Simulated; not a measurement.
Reactions of `NC=N[SiH3]`.

Calculated with an electronic-structure code (gas phase, PBE0-D4/def2-TZVP geometries, no zero-point term in ΔE). CCSD(T)/CBS adds triple-zeta CCSD(T) − MP2 to the extrapolated MP2 energy (def2 sets, frozen cores). This one scheme is used for every species. Double bonds are as drawn, so ΔE can hold a change between cis and trans. DFT in def2-TZVPP. def2 core potentials past Kr. For In, Se outer-core shells are correlated without core-valence functions, which leaves a few kJ/mol of doubt a bond. Scalar relativity is left out up to krypton. Each species was taken in one conformer, which may not be the lowest.

```csv
reaction,ωB97M-V (kcal/mol)
`N/C=N/[SiH3]` + `N[Si](N)(N)F` → `N/C=N/[SiH2]N` + `N[SiH](N)F`,2.2
`N/C=N/[SiH3]` + `C[O][Zn][Cl]` → `[SiH3][O][Zn][Cl]` + `C/N=C\N`,-20.7
`N/C=N/[SiH3]` + `C[O][In]([OH])[SH]` → `[OH][In]([SH])[O][SiH3]` + `C/N=C\N`,-19.8
`N/C=N/[SiH3]` + H₂Se → `[SiH3]/N=C\[SeH]` + NH₃,9.8
`N/C=N/[SiH3]` + `CC(N)S` → `NC([SiH3])S` + `C/N=C\N`,23.5
`N/C=N/[SiH3]` + H₂S → `[SiH3]/N=C\S` + NH₃,9.4
```

Question: Give the CCSD(T)/CBS values in the same order. (Best estimate.)

Answer: the program gave: 1.7, -22.6, -21.5, 6.7, 23.3, 7.1 kcal/mol.

Largest T1 diagnostic: 0.016, for `C[O][In]([OH])[SH]`.

Wall-clock times of runs on species here (3 to 12 atoms): PBE0-D4/def2-TZVPP single point (16 runs), 0.25 to 4.9 s each; PBE0-D4/def2-TZVP vibrational analysis (12 runs), 2.9 s to 3.6 min each. They ran on 2 to 4 threads of various AMD EPYC, Arm Neoverse and Intel Xeon processors (where recorded). Some hosts were shared, and the program was a development build.
